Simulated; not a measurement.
The same path of CH$_{7}$BFN (11 atoms, charge 0, multiplicity 1) was run 3 times with different band settings. Lost on the way: B1–F2, N8–H11. Made: F2–H11.

Level of theory: RKS LDA/6-31G*.

Relaxed end points:

```xyz
11
Properties=species:S:1:pos:R:3
B 0.089 0.127 0.192
F 0.196 -0.614 1.366
C 1.373 0.070 -0.748
H 1.500 -0.953 -1.150
H 1.312 0.741 -1.628
H 2.313 0.308 -0.206
H -0.998 -0.004 -0.377
N 0.018 1.668 0.769
H 0.908 1.901 1.240
H -0.148 2.351 0.016
H -0.742 1.743 1.463
```

```xyz
11
Properties=species:S:1:pos:R:3
B 0.079 0.714 -0.327
F -0.140 -0.476 1.785
C 1.418 0.060 -0.763
H 1.370 -1.039 -0.653
H 1.590 0.252 -1.841
H 2.305 0.424 -0.210
H -0.998 0.386 -0.765
N 0.080 1.832 0.552
H 0.953 2.291 0.828
H -0.749 2.410 0.704
H -0.085 0.483 1.626
```

Common settings: spring 5.0 eV/Å²; optimiser quadratic models (default); force threshold 0.03 eV/Å; iteration limit 60; end points relaxed.

| run | movable images | climbing image | start path |
| --- | --- | --- | --- |
| 1 | 7 | yes | through a guess of the saddle point |
| 2 | 4 | no | through a guess of the saddle point |
| 3 | 7 | yes | straight line |

Q: What does each run give, and how far can it be trusted?

A: Run 1: converged after 14 iterations, highest image 1.197 eV above the first end. A vibrational analysis at the climbing image gives one clearly imaginary mode, 175i cm⁻¹: a first-order saddle point.
Run 2: converged after 12 iterations, highest image 1.182 eV above the first end. The highest image is an end point: on this band no image between the ends rises above it.
Run 3: converged after 10 iterations, highest image 1.197 eV above the first end. Another band between the same ends (7 images) ends at a top of the same energy, where a vibrational analysis finds 1 clearly imaginary mode.
The orbitals stay closed-shell, which can raise the energy where a bond breaks towards radicals; this wasn't checked here.

Wall times: LDA/6-31G* relaxation (2 runs, 11 atoms), 15 to 47 s each; LDA/6-31G* vibrational analysis, 63 s; LDA/6-31G* path search (3 runs, 11 atoms), 71 s to 2.3 min each. They ran on one thread of Arm Neoverse V2. Launch command: `dft run input.yaml --threads 1 --pin off --max-ram 2048MiB --backend cpu --events-out ev --progress --plain --runs-dir out`. Each time covers all that its run computed. The hosts were shared with other jobs. The program was a development build.
